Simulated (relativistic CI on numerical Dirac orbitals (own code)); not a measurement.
**Ac83+: sensitivity of the levels to the model**

Base calculation: Dirac-Coulomb-Breit CI, KLI orbitals optimised for each configuration, model QED, unscaled Slater integrals.

Configurations in the expansion (outside the closed core 1s2): 2s²2p², 2s2p³, 2p⁴, 2s²2p3s, 2p³3s, 2s²2p3p, 2p³3p, 2s²2p3d, 2p³3d, 2s2p²3s, 2s2p²3p, 2s2p²3d, 2s²2p4s, 2s²2p4p, 2s²2p4d, 2s²2p4f. Levels of other configurations are missing.

Variants: (1) Breit term removed; (2) non-relativistic limit. Shifts of the energy above 2s²2p² ³P0, in eV, for the lowest level and the first level of each name with at least 55 % of one term (blank where a level changes its place among those of its configuration and J or its character, or is not in the variant):

```
     Level     Base   Δ(1)      Δ(2)
2s²2p² ³P0      0.0    0.0       0.0
2s²2p² ³P1   3391.4  +42.5   -3391.4
2s²2p² ¹D2   3408.7  +57.2          
2s²2p² ³P2   6843.9  +87.4          
2s²2p² ¹S0   6927.2  +70.9   -6824.8
2s2p³ ³D°3   7214.7  +75.6   -6933.5
2s2p³ ³P°0   7306.6  +38.4   -6975.7
2s2p³ ¹D°2   7341.6  +63.0          
2s2p³ ³P°1   7348.0  +48.4          
   2p⁴ ³P2   7784.1  +19.5   -7130.6
   2p⁴ ¹S0   7869.9   +2.8          
   2p⁴ ³P1  11204.0  +50.8  -10550.4
   2p⁴ ¹D2  11221.5  +65.4  -10518.9
   2p⁴ ³P0  14699.5  +84.0
```

At this charge energies of transitions that change n are usually good to better than 1 %, and those within a shell (Δn = 0) to a few per cent.

Ionisation energy from the two ground configurations alone: base 28607.8 eV; Breit term removed 28688.3 eV. The NIST ASD value (theoretical) is 28610 eV.

LS names give the leading component of a level, which can be under half, so a name can repeat, a term be missing and a line seem to break the LS rules.

Timing: 3 timed runs behind this needed 0.18 to 0.63 s of wall time each, on one thread (processor not recorded).
